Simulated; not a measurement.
Cf3.5+, 94.5 electrons, occupied as [Rn] 5f7.5 7s1 (fractional occupations, a model configuration). Method: scalar-relativistic Kohn-Sham, PBE, spin-unpolarised, spherical densities, point nucleus; computed with a radial shooting solver on a logarithmic mesh with Libxc functionals.

Normalised radial functions P(r) = r R(r), r in bohr:

```
   r/bohr * 6s (the largest magnitude, 0.984, reaches the edge; | marks zero)
 0.002407                             |   *
 0.003829                             |   *
 0.006089                             |   *
 0.009684                             | *
   0.0154                            *|
   0.0245                        *    |
  0.03896                        *    |
  0.06196                             | *
  0.09854                             |       *
   0.1567                           * |
   0.2493                  *          |
   0.3964                             |           *
   0.6305                             |      *
    1.003  *                          |
    1.595        *                    |
    2.516                         *   |
    4.002                             *
    6.365                             *
```

6s: eigenvalue -98.331 eV, 5 radial nodes at r = 0.0136, 0.0570, 0.147, 0.321, 0.686 bohr, <r> = 1.26 bohr, 90 % of the charge inside 1.78 bohr.

Cost: the calculation behind this took 0.23 s of wall time on one thread (processor not recorded).
